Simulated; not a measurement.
U I, configuration [Rn] 5f3 6d1 7s2. Calculated with a radial shooting solver on a logarithmic mesh with Libxc functionals: scalar-relativistic Kohn-Sham, HCTH/407, spin-polarised, spherical densities, finite nucleus; open shells are filled with parallel spins first (spin-orbit coupling, left out, can overturn this in heavy ions); Fermi nuclear charge, rms radius 5.8571 fm.

Normalised radial functions P(r) = r R(r), r in bohr:

```
   r/bohr * 6p up, o 7s down (the largest magnitude, 0.865, reaches the edge; | marks zero, & curves that meet)
  0.00275                             *o
 0.003787                             |&
 0.005215                             |&
 0.007239                             |&
  0.00997                             |o*
  0.01373                             o  *
  0.01906                            o|   *
  0.02625                            o|    *
  0.03644                           o |    *
  0.05018                            o| *
   0.0691                           * |o
  0.09592                      *      | o
   0.1321                       *     | o
   0.1819                            o| *
   0.2525                         o   |         *
   0.3478                             o    *
   0.4789                    *        |    o
   0.6648               *             |  o
   0.9156                        o    | *
    1.261                     o       |                     *
     1.75                             o                          *
     2.41                             |          o     *
    3.319                             |      *         o
    4.608                             |*             o
    6.346                             *        o
    8.739                             *   o
    12.13                             *o
```

6p up: eigenvalue -24.283 eV, 4 radial nodes at r = 0.0595, 0.169, 0.390, 0.885 bohr, <r> = 1.81 bohr, 90 % of the charge inside 2.61 bohr. 7s down: eigenvalue -3.749 eV, 6 radial nodes at r = 0.0154, 0.0632, 0.162, 0.356, 0.757, 1.75 bohr, <r> = 4.30 bohr, 90 % of the charge inside 6.42 bohr.

Run time: the run behind this took 0.37 s on one thread (processor not recorded).
